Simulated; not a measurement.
All-electron atom: the fermium ion Fm+ in [Rn] 5f12 7s1.

All-electron calculation, scalar-relativistic Kohn-Sham, PBE, spin-polarised, spherical densities, finite nucleus; open shells are filled with parallel spins first (spin-orbit coupling, left out, can overturn this in heavy ions); Fermi nuclear charge, rms radius 5.89 fm (estimated from 0.836 A^(1/3) + 0.57 fm); hard spherical wall at 10 bohr. Program: a radial shooting solver on a logarithmic mesh with Libxc functionals.

Energy parts (hartree):
total: -34692.5181
kinetic: 42386.5329
electron-nucleus: -89269.3678
Hartree: 12740.5948
exchange-correlation: -550.2780

Orbitals (lengths in bohr, moments of r in powers of bohr; r(max) is where P^2 peaks):
| orbital | occ. | eigenvalue (hartree) | r(max) | <r> |
|---|---|---|---|---|
| 1s up | 1 | -5239.205 | 0.006920 | 0.01200 |
| 1s down | 1 | -5239.205 | 0.006920 | 0.01200 |
| 2s up | 1 | -1012.617 | 0.04225 | 0.05032 |
| 2s down | 1 | -1012.616 | 0.04225 | 0.05032 |
| 2p up | 3 | -814.0966 | 0.03708 | 0.04811 |
| 2p down | 3 | -814.0961 | 0.03708 | 0.04811 |
| 3s up | 1 | -262.4635 | 0.1203 | 0.1301 |
| 3s down | 1 | -262.4531 | 0.1203 | 0.1301 |
| 3p up | 3 | -208.3846 | 0.1253 | 0.1364 |
| 3p down | 3 | -208.3736 | 0.1253 | 0.1364 |
| 3d up | 5 | -167.3329 | 0.1029 | 0.1247 |
| 3d down | 5 | -167.3241 | 0.1029 | 0.1246 |
| 4s up | 1 | -70.13260 | 0.2669 | 0.2794 |
| 4s down | 1 | -70.12594 | 0.2669 | 0.2794 |
| 4p up | 3 | -52.52687 | 0.2895 | 0.3047 |
| 4p down | 3 | -52.52135 | 0.2895 | 0.3047 |
| 4d up | 5 | -36.88591 | 0.2919 | 0.3149 |
| 4d down | 5 | -36.87969 | 0.2919 | 0.3149 |
| 4f up | 7 | -21.06921 | 0.2496 | 0.3047 |
| 4f down | 7 | -21.05929 | 0.2497 | 0.3046 |
| 5s up | 1 | -16.27570 | 0.5432 | 0.5671 |
| 5s down | 1 | -16.24525 | 0.5430 | 0.5667 |
| 5p up | 3 | -10.63565 | 0.6085 | 0.6435 |
| 5p down | 3 | -10.59692 | 0.6081 | 0.6430 |
| 5d up | 5 | -5.28724 | 0.6783 | 0.7435 |
| 5d down | 5 | -5.24244 | 0.6777 | 0.7431 |
| 6s up | 1 | -2.46641 | 1.140 | 1.252 |
| 6s down | 1 | -2.42652 | 1.141 | 1.254 |
| 6p up | 3 | -1.18089 | 1.395 | 1.604 |
| 6p down | 3 | -1.14882 | 1.398 | 1.606 |
| 5f up | 7 | -0.45344 | 0.8249 | 1.114 |
| 5f down | 5 | -0.40935 | 0.8245 | 1.120 |
| 7s up | 1 | -0.36394 | 3.014 | 3.464 |
| 7s down | 0 | -0.32948 | 3.019 | 3.442 |
| 6d up | 0 | -0.24098 | 2.234 | 3.000 |
| 6d down | 0 | -0.20905 | 2.213 | 2.958 |
| 7p up | 0 | -0.19522 | 4.202 | 4.667 |
| 7p down | 0 | -0.15715 | 4.132 | 4.623 |
| 6f up | 0 | 0.01163 | 6.124 | 6.009 |
| 6f down | 0 | 0.05160 | 6.184 | 6.035 |

The highest occupied level is 7s up at -9.903 eV. The electron density at the nucleus is 1.368e+07 e/bohr^3 (large components only). Summed over all electrons, <r^2> = 66.74 bohr^2, which gives a Langevin (diamagnetic) susceptibility term of -52.9 x 10^-6 cm^3/mol. Spin moment in Bohr magnetons: 3. The pressure on the wall is 0.00479 GPa.

Cost: the run behind this needed 0.37 s on one thread (processor not recorded).
